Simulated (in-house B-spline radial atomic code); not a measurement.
Orbital energies and mean radii along the 85-electron series, configuration 1s2 2s2 2p6 3s2 3p6 3d10 4s2 4p6 4d10 4f14 5s2 5p6 5d10 5f5/2(5) 6s2. The effective charge is n√(-2ε), a non-relativistic measure. Computed with a B-spline radial code for spherical atoms: Dirac-Hartree-Fock, jj configuration that fills j = l - 1/2 first, finite nuclei.

For ions that NIST doesn't list, the configuration is carried over from the isoelectronic series.

```csv
ion,Z,energy of 6s1/2 (Eh),mean radius of 6s1/2 (bohr),energy of 5f5/2 (Eh),mean radius of 5f5/2 (bohr),effective charge of 6s1/2
Fm15+,100,-11.477,1.0933,-10.4,0.84379,28.747
Md16+,101,-12.531,1.0619,-11.539,0.81466,30.038
No17+,102,-13.627,1.0322,-12.724,0.78795,31.323
Lr18+,103,?,?,?,?,?
Rf19+,104,-15.941,0.97762,-15.228,0.74051,33.878
Db20+,105,?,?,?,?,?
Sg21+,106,-18.422,0.92833,-17.911,0.69949,36.419
Bh22+,107,-19.726,0.90541,-19.318,0.68094,37.686
```

Q: Fill in the row of Lr18+.

A: energy of 6s1/2 (Eh): -14.763; mean radius of 6s1/2 (bohr): 1.0042; energy of 5f5/2 (Eh): -13.954; mean radius of 5f5/2 (bohr): 0.76332; effective charge of 6s1/2: 32.602.

Q: Fill in the row of Db20+.

A: energy of 6s1/2 (Eh): -17.16; mean radius of 6s1/2 (bohr): 0.95236; energy of 5f5/2 (Eh): -16.548; mean radius of 5f5/2 (bohr): 0.7193; effective charge of 6s1/2: 35.15.

Q: How does the screening of 6s1/2 change?

A: Z less the effective charge goes from 71.25 at Z = 100 to 69.31 at Z = 107.

Timing: 8 timed runs behind this took 1.1 to 1.5 s of wall time each (median 1.4 s), on one thread (processor not recorded).
